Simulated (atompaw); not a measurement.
How hard is this Lu (Z = 71) PAW (atompaw) potential?

Lu, PAW, made with atompaw 4.2.0.5 (PBE, scalar-relativistic). Core [Kr] 4d10 5s2, reference 4f14 5p6 5d1 6s2 6p0. Waves: 6s (bound): rc 3.00 bohr; 6s channel at 1 Ry: rc 3.00 bohr; 5p (bound): rc 1.55 bohr; 6p (bound, empty): rc 3.00 bohr; 5d (bound): rc 2.00 bohr; 5d channel at 2.7 Ry: rc 2.00 bohr; 4f (bound): rc 1.25 bohr; 4f channel at -0.05 Ry: rc 1.25 bohr. Local part: bessel scheme, radius 2.20 bohr. Core correction: smooth core density matched at 2.75 bohr. Augmentation charge: besselshape compensation charge, radius 1.28 bohr; PAW radius 3.00 bohr; waves and projectors: custom rrkj gramschmidtortho.

The pseudo-atom Hamiltonian at the reference potential is diagonalised in spherical Bessel functions j_l(qr) that vanish at 20 bohr, with q² up to the cutoff. All-electron valence levels (Ry): 6s -0.3425, 5p -2.3271, 6p -0.0988, 5d -0.1286, 4f -0.7073.

Task: How do the lowest levels (Ry) of each channel move with the cutoff, and are there ghosts?

Result:

| cutoff (Ry) | s #1 | p #1 | p #2 | p #3 | d #1 | d #2 | f #1 | f #2 | Σ f·Δε (mRy) |
| --- | --- | --- | --- | --- | --- | --- | --- | --- | --- |
| 8 | -0.3424 | -0.9684 | -0.0988 | 0.0429 | -0.0497 | 0.0599 | 0.0969 | 0.2111 | 19490.8 |
| 15 | -0.3425 | -2.2146 | -0.0988 | 0.0428 | -0.1121 | 0.0522 | 0.0969 | 0.2110 | 11950.6 |
| 21 | -0.3425 | -2.3031 | -0.0988 | 0.0428 | -0.1271 | 0.0510 | 0.0969 | 0.2109 | 11404.6 |
| 30 | -0.3425 | -2.3258 | -0.0988 | 0.0428 | -0.1285 | 0.0509 | 0.0969 | 0.2107 | 11267.0 |
| 45 | -0.3425 | -2.3268 | -0.0988 | 0.0428 | -0.1286 | 0.0508 | -0.1751 | 0.0970 | 7452.1 |
| 60 | -0.3425 | -2.3270 | -0.0988 | 0.0428 | -0.1286 | 0.0508 | -0.5883 | 0.0970 | 1666.5 |
| 80 | -0.3425 | -2.3270 | -0.0988 | 0.0428 | -0.1286 | 0.0508 | -0.7021 | 0.0970 | 73.0 |
| 100 | -0.3425 | -2.3270 | -0.0988 | 0.0428 | -0.1286 | 0.0508 | -0.7056 | 0.0970 | 23.9 |
| 140 | -0.3425 | -2.3270 | -0.0988 | 0.0428 | -0.1286 | 0.0508 | -0.7071 | 0.0970 | 3.4 |
| 200 | -0.3425 | -2.3270 | -0.0988 | 0.0428 | -0.1286 | 0.0508 | -0.7073 | 0.0970 | 0.7 |
| 260 | -0.3425 | -2.3270 | -0.0988 | 0.0428 | -0.1286 | 0.0508 | -0.7073 | 0.0970 | 0.3 |
| 400 | -0.3425 | -2.3270 | -0.0988 | 0.0428 | -0.1286 | 0.0508 | -0.7073 | 0.0970 | 0.0 |

Result: no extra level below or beside the all-electron valence levels (s, p, d, f tested); 10 mRy is reached at 140 Ry and 1 mRy at 200 Ry.

Time and hardware: the atompaw run behind this took 14 s (wall time) on one thread (processor not recorded).
